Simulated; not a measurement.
Co tetraethynylporphyrin (C28H12CoN4), relaxed as a doublet with UKS PBE-D4/def2-SVP, starting from the force-field geometry. Force threshold 0.03 eV/Å.

Single mean-field runs in def2-SVP are fitted with def2-universal-jkfit.

Start:

```xyz
45

C    -1.8251    1.8493    5.5682
C    -1.4599    1.4545    4.4933
C    -1.0356    1.0430    3.1725
C    -0.6589    2.0446    2.2743
C    -0.6342    3.4306    2.4997
C    -0.2005    4.0732    1.3537
C     0.0903    3.1072    0.3756
N    -0.2021    1.8405    0.9496
C     0.5663    3.3114   -0.9086
C     0.7697    4.6947   -1.3261
C     0.9769    5.8598   -1.6111
C     0.8233    2.3593   -1.8853
C     1.2779    2.5702   -3.1868
C     1.4446    1.3319   -3.8186
C     1.0441    0.3298   -2.9421
N     0.6787    0.9680   -1.7140
C     1.0404   -1.0673   -3.1582
C     1.4750   -1.4957   -4.4798
C     1.8398   -1.8464   -5.5576
C     0.6445   -2.0457   -2.2733
C     0.6380   -3.4222   -2.5077
C     0.1789   -4.0746   -1.3500
C    -0.0614   -3.1100   -0.4038
N     0.1978   -1.8404   -0.9318
C    -0.5532   -3.3301    0.9207
C    -0.7594   -4.7127    1.2944
C    -0.9734   -5.8475    1.6211
C    -0.8272   -2.3593    1.8951
C    -1.3012   -2.5770    3.1832
C    -1.4420   -1.3358    3.8326
C    -1.0443   -0.3157    2.9260
N    -0.6662   -0.9636    1.7139
H    -2.1403    2.1616    6.5234
H    -0.9221    3.9365    3.4013
H    -0.0812    5.1483    1.2625
H     1.1280    6.8829   -1.8880
H     1.5274    3.5510   -3.6437
H     1.7545    1.1897   -4.8475
H     2.1255   -2.1510   -6.5362
H     0.9206   -3.9232   -3.4077
H     0.0812   -5.1514   -1.2550
H    -1.1451   -6.8520    1.9025
H    -1.5281   -3.5308    3.6310
H    -1.7689   -1.2016    4.8404
Co    0.0065    0.0159   -0.0022
```

| step | energy (eV) | largest force component (eV/Å) | SCF passes |
| --- | --- | --- | --- |
| 1 | -72735.2730 | 3.823 | 65 |
| 2 | -72736.6631 | 1.589 | 46 |
| 3 | -72736.8857 | 0.345 | 42 |
| 4 | -72736.8896 | 0.542 | 33 |
| 5 | -72736.9293 | 0.181 | 42 |
| 6 | -72736.9421 | 0.013 | 37 |

Force components are those of the run's own axes.

End:

```xyz
45

C    -1.816    1.835    5.532
C    -1.451    1.464    4.422
C    -1.026    1.034    3.128
C    -0.630    2.004    2.191
C    -0.635    3.414    2.484
C    -0.193    4.045    1.353
C     0.073    3.010    0.387
N    -0.195    1.752    0.901
C     0.546    3.284   -0.907
C     0.776    4.643   -1.280
C     0.973    5.811   -1.597
C     0.802    2.272   -1.848
C     1.284    2.549   -3.177
C     1.415    1.339   -3.800
C     1.013    0.341   -2.842
N     0.634    0.913   -1.639
C     1.021   -1.035   -3.131
C     1.444   -1.462   -4.425
C     1.808   -1.829   -5.537
C     0.630   -2.005   -2.193
C     0.638   -3.416   -2.484
C     0.201   -4.047   -1.352
C    -0.069   -3.012   -0.386
N     0.196   -1.754   -0.902
C    -0.542   -3.286    0.908
C    -0.769   -4.644    1.283
C    -0.966   -5.811    1.607
C    -0.802   -2.273    1.847
C    -1.286   -2.550    3.175
C    -1.422   -1.339    3.797
C    -1.018   -0.341    2.840
N    -0.636   -0.914    1.638
H    -2.137    2.163    6.510
H    -0.942    3.844    3.443
H    -0.052    5.114    1.165
H     1.145    6.841   -1.876
H     1.488    3.553   -3.562
H     1.752    1.115   -4.818
H     2.129   -2.153   -6.518
H     0.944   -3.845   -3.443
H     0.064   -5.116   -1.162
H    -1.140   -6.839    1.892
H    -1.489   -3.554    3.560
H    -1.762   -1.116    4.814
Co    0.000   -0.001   -0.001
```

By distances, no bond broke or formed. The bond that changes most is N32–Co45, from 2.09 to 1.98 Å (atoms count from 1).

No frequencies were taken in this run, so the end may be a saddle point.

Hardware: 2 threads of AMD EPYC 7R13 on a shared host and a share (18 GiB) of an NVIDIA H100 80GB HBM3. Wall time 68 s, peak host memory 1.1 GiB.
